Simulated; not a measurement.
Values are calculated unless marked as measured or tabulated.
Species: Pa V. Configuration: [Hg] 5f1 6p5 6f1 (not the ground configuration). Code: a radial shooting solver on a logarithmic mesh with Libxc functionals. Model: Dirac Kohn-Sham, SOGGA, spin-unpolarised, spherical densities, finite nucleus; open shells fill j = l - 1/2 first; Fermi nuclear charge, rms radius 5.6995 fm.

X-ray form factor f0, the Fourier transform of the density (f0(0) = 87):

sin(theta)/lambda (1/angstrom)  f0 (electrons)
0.05                                    85.939
0.1                                     83.253
0.15                                    79.752
0.2                                     75.880
0.25                                    71.870
0.3                                     67.935
0.4                                     60.822
0.5                                     54.835
0.6                                     49.708
0.8                                     41.332
1                                       34.931
1.25                                    28.762
1.5                                     23.904
2                                       17.445

Timing: the calculation behind this took 0.19 s of wall time on one thread (processor not recorded).
